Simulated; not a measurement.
Reactions of BGaH₆Si, SMILES `[BH2][GaH][SiH3]`.

Program: an electronic-structure code. Geometries: PBE0-D4/def2-TZVP. ΔE: electronic, gas phase. CBS: MP2 limit from def2 TZ/QZ plus the TZ coupled-cluster correction, frozen cores. This one scheme is used for every species, atoms too. No spin–orbit coupling; open shells (•) take unrestricted orbitals. Spin–orbit coupling would lower the free atoms: a little for B, Si; clearly for Ga. Bonds to Ga, Ge are less sure, by a few kJ/mol each and by 10 to 20 or more in all where they break to atoms, as the def2 sets lack core-valence functions. Scalar relativity is left out up to krypton. One conformer a species, not always the lowest.

Q: Order these by ΔE at CCSD(T)/CBS, lowest first. (Estimate.)
A. `[BH2][GaH][SiH3]` + `BC=C` → `B/C=C/B` + `[SiH3][GaH2]`
B. `[BH2][GaH][SiH3]` + `C=C[SiH2]N` → `BN[SiH2]C=C` + `[SiH3][GaH2]`
C. `[BH2][GaH][SiH3]` + `BS` → `B[S][GaH][SiH3]` + BH₃
D. `[BH2][GaH][SiH3]` + HCl → `[SiH3][GaH][Cl]` + BH₃
E. `[BH2][GaH][SiH3]` → B• + Ga• + 6 H• + Si•
F. `[BH2][GaH][SiH3]` + `COB(C)O` → `COB(C)O[SiH3]` + `[BH2][GaH2]`
G. `[BH2][GaH][SiH3]` + `[OH][Ge][O][SiH3]` → `[SiH3][O][Ge][O][SiH3]` + `[BH2][GaH2]`
H. `[BH2][GaH][SiH3]` + `COCCOC` → `[BH2][GaH][SiH2]C` + `COCCO`

A: B (-147.7 kJ/mol), D (-136.6 kJ/mol), C (-98.1 kJ/mol), H (-89.0 kJ/mol), G (-74.2 kJ/mol), F (-64.2 kJ/mol), A (-16.2 kJ/mol), E (+2434.2 kJ/mol).

Largest T1 diagnostic: 0.015, for `BS`.

Wall-clock times of runs on species here: PBE0-D4/def2-TZVP vibrational analysis (17 runs), 1.5 s to 5.3 min each. They ran on 2 to 4 threads of various AMD EPYC, Arm Neoverse and Intel Xeon processors (where recorded), plus one NVIDIA H100 GPU for 3 of the runs. Some shared hosts and GPUs; development build.
